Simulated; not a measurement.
Program: an electronic-structure code. Geometries: PBE0-D4/def2-TZVP. ΔE: electronic, gas phase. CBS: MP2 limit from def2 TZ/QZ plus the TZ coupled-cluster correction, frozen cores. This one scheme is used for every species. DFT in def2-TZVPP. For Se outer-core shells are correlated without core-valence functions, which leaves a few kJ/mol of doubt a bond. Scalar relativity is left out up to krypton. One conformer a species, not always the lowest. Close contacts that the SMILES don't draw, and that count in the energies: Se···Al 2.72 Å in `[OH][AlH][CH2][SeH]`.

Consider the formal exchange of groups at the Al–C bond: `[OH][AlH][CH2][SeH]` + `C=CS` → `C=[C](S)[AlH][OH]` + `C[SeH]`.

```json
{"species": "`[OH][AlH][CH2][SeH]`", "r2SCAN energy (Eh)": "-2760.33617"}
{"species": "`C=CS`", "r2SCAN energy (Eh)": "-476.74574"}
{"species": "`C=[C](S)[AlH][OH]`", "r2SCAN energy (Eh)": "-795.04520"}
{"species": "`C[SeH]`", "r2SCAN energy (Eh)": "-2442.03650"}
```

Problem. Work out ΔE.

Solution. ΔE = (-795.04520) + (-2442.03650) − (-2760.33617) − (-476.74574) = 0.00021 Eh = +0.6 kJ/mol. CCSD(T)/CBS gives -2.5 kJ/mol.

Largest T1 diagnostic among the species: 0.013.

In def2-TZVPP, CCSD(T) changes the Hartree–Fock value by +9.0 kJ/mol (the triples alone add +0.9 kJ/mol) and MP2 changes it by +8.5 kJ/mol. Leaving LDA and LC-ωPBE aside and taking each functional with its dispersion term where it has one, the values, not all of them listed here, spread over 8.5 kJ/mol, from BHLYP-D4 to r2SCAN-D4. LDA lies +3.3 kJ/mol from PBE without D4.

Wall-clock times of runs on species here (6 to 10 atoms): PBE0-D4/def2-TZVPP single point (4 runs), 0.75 to 2.9 s each; PBE0-D4/def2-TZVP vibrational analysis (4 runs), 20 s to 2.4 min each. They ran on 2 to 4 threads of various Arm Neoverse and Intel Xeon processors (where recorded). Some hosts were shared, so the times are rough. The program was a development build.
